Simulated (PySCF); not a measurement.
**`COC(=C=O)[Se]C#N`, C4H3NO2Se**

Cartesian coordinates in Å; atom numbers follow the order of the lines, from 1:
```xyz
11

C    -0.6205   -1.3151   -0.8080
O    -1.3635   -0.1889   -0.3626
C    -0.6161    0.8104    0.1537
C    -0.4903    2.0590   -0.1913
O    -0.2539    3.1782   -0.3924
Se    0.1311    0.6318    1.9749
C     1.7697    0.0245    1.4280
N     2.7878   -0.3701    1.0765
H    -1.3554   -2.0349   -1.1610
H    -0.0431   -1.7485    0.0159
H     0.0595   -1.0439   -1.6200
```

Method: PySCF, GIAO B3LYP/STO-3G magnetisability, rotational g tensor and spin-rotation constants, non-relativistic, gas phase. Geometry: GFN2-xTB.

The calculation is non-relativistic, which matters for the atoms heavier than Zn.

Give the nuclear spin-rotation constants along the inertial axes (H = +C I·J) beside the isotropic shieldings.

Rotational constants 1.5796, 1.2233, 0.9815 GHz. A star marks the isotopologue with that one atom substituted, in its own axes.
| atom | isotope | Caa (kHz) | Cbb (kHz) | Ccc (kHz) | mean (kHz) | σ (ppm) |
| --- | --- | --- | --- | --- | --- | --- |
| N8 | 14N | 0.208 | 0.199 | 0.075 | 0.161 | 40.7 |
| H9 | 1H | -0.138 | -0.023 | -0.084 | -0.082 | 30.1 |
| H10 | 1H | 0.038 | -0.121 | -0.115 | -0.066 | 30.3 |
| H11 | 1H | -0.181 | -0.127 | 0.019 | -0.096 | 30.6 |
| C1 | 13C* | 0.212 | 0.099 | 0.118 | 0.143 | 182.6 |
| O2 | 17O* | -0.009 | -0.113 | 0.009 | -0.038 | 352.8 |
| C3 | 13C* | 0.293 | 0.195 | 0.131 | 0.206 | 152.7 |
| C4 | 13C* | 0.391 | 0.312 | 0.251 | 0.318 | 90.2 |
| O5 | 17O* | -0.314 | -0.445 | -0.328 | -0.362 | 20.8 |
| Se6 | 77Se* | 0.859 | 1.062 | 0.745 | 0.889 | 2355.0 |
| C7 | 13C* | 0.323 | 0.268 | 0.087 | 0.226 | 146.4 |

For the geometry as given, no vibrational averaging.

Timing: the PySCF run behind this (11 atoms in its input) took 8.3 s of wall time on one thread of Intel Xeon Platinum 8375C, with a peak memory of 0.7 GiB. The host was shared with other jobs.
